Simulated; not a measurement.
Trial structure: Ga2F4, start arrangement: two intended bridges, planar ring.

```xyz
6

Ga     0.0000     0.0000    -1.3425
Ga     0.0000     0.0000     1.3425
F      0.0000     0.0000    -3.1325
F      0.0000     0.0000     3.1325
F      1.3910     0.0000     0.0000
F     -1.3910     0.0000     0.0000
```
Charge 0, spin multiplicity 1.

Level of theory: PBE-D3(BJ)/def2-TZVP, restricted as run.

After 11 energy evaluations the energy has fallen by 40.49 kJ/mol and the network of the start is kept, and the end is planar, 6 bonds (2 F with 1 neighbour, 2 F with 2 neighbours, 2 Ga with 3 neighbours). The end point (D2h): saddle of order 3, 252i, 188i, 159i cm⁻¹. The lowest imaginary mode moves mainly F6, F5. The symmetry of the start probably held the run here.
Pushed off the saddle, the structure relaxes by a further 153.2 kJ/mol and now the atoms rearrange to a network that is three-dimensional, 5 bonds (4 F with 1 neighbour, 1 Ga with 2 neighbours, 1 Ga with 4 neighbours). No longer counted as bonds: Ga2–F5 (2.11 → 3.38 Å), Ga2–F6 (2.11 → 3.38 Å). Newly counted as bonds: Ga1–Ga2 (2.37 → 2.67 Å). The end point (C3v): minimum.

Final geometry:
```xyz
6

Ga     0.0000    -0.2816    -1.0701
Ga     0.0000     0.4218     1.5011
F      0.0000     1.3499    -1.7531
F      0.0000     0.8820     3.2045
F      1.5202    -1.1861    -1.0512
F     -1.5202    -1.1861    -1.0512
```

Another start of this set ends 12.34 kJ/mol lower at this level ([F][Ga]([F])[Ga]([F])[F]; D2d). Bonds are judged by distance (1.2 times the sum of covalent radii, 1.32 for bridging hydrogen, 1.5 where pieces are held stiffly; atoms across a flat four-ring of two O, N, S or halogen bridges, and doubly bridged s-block atoms, are not joined).
